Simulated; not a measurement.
Input (CCSD(T)/def2-SVPD):

Input:
```yaml
crystal:
  periodic: [false, false, false]
  atoms:
    - {symbol: C, position_ang: [-0.00057125, -0.00152538, 0.99189986]}
    - {symbol: C, position_ang: [0.00057125, 0.00152538, -0.99189986]}
    - {symbol: H, position_ang: [1.07530683, 0.00252215, 1.13366731]}
    - {symbol: H, position_ang: [-0.54232627, 0.92793247, 1.13415883]}
    - {symbol: H, position_ang: [-0.53493815, -0.93568192, 1.13129715]}
    - {symbol: H, position_ang: [0.53493815, 0.93568192, -1.13129715]}
    - {symbol: H, position_ang: [-1.07530683, -0.00252215, -1.13366731]}
    - {symbol: H, position_ang: [0.54232627, -0.92793247, -1.13415883]}
basis:
  gaussian:
    orbitals: def2-SVPD
magnetization: {spin_polarized: false}
correlation: {method: ccsd_t, electrons: outside_noble_gas}
```

End of the output:

```
integrals: 0.09 GiB planned
878 factors; integrals over basis functions are off by at most 1.0e-3 eV
mean field: 0.18 GiB planned
mean field evaluation 1: about -2151.2214 eV, gradient 2.1e1 eV
mean field evaluation 2: about -2151.2214 eV, gradient 2.1e1 eV
mean field evaluation 4: about -2152.4740 eV, gradient 1.8e0 eV
mean field evaluation 8: about -2152.4866 eV, gradient 3.2e-4 eV
mean field evaluation 16: about -2152.4863 eV, gradient 1.8e-1 eV
mean field -2152.48657092 eV, -79.1024224736 hartree, gradient 1.6e-6 eV, S^2 0.000000; 0 other end points of the search recorded, 0 dependent functions left out
2 core orbitals not correlated
reference -2152.48657092 eV, -79.1024224736 hartree; 7, 7 occupied and 79, 79 virtual orbitals, 878 factors
second order -8.85564250 eV of doubles, -0.00000000 eV of singles
coupled cluster: 0.25 GiB planned
cycle   1  -9.49610960 eV  change   -6.4e-1 eV  update   6.7e-2
cycle   2  -9.79422941 eV  change   -3.0e-1 eV  update   2.3e-2
cycle   3  -9.84081121 eV  change   -4.7e-2 eV  update   8.2e-3
cycle   4  -9.84373352 eV  change   -2.9e-3 eV  update   2.5e-3
cycle   5  -9.84381524 eV  change   -8.2e-5 eV  update   5.8e-4
cycle   6  -9.84382578 eV  change   -1.1e-5 eV  update   1.6e-4
cycle   7  -9.84387076 eV  change   -4.5e-5 eV  update   4.6e-5
cycle   8  -9.84387612 eV  change   -5.4e-6 eV  update   1.8e-5
cycle   9  -9.84386581 eV  change    1.0e-5 eV  update   5.7e-6
perturbative correction -0.34121605 eV, -0.0125394587 hartree
Total energy: -2162.67165279 eV, -79.4767173284 hartree
```

This state (charge 0, singlet) is run at the relaxed geometry of the species with charge 1 and multiplicity 2.
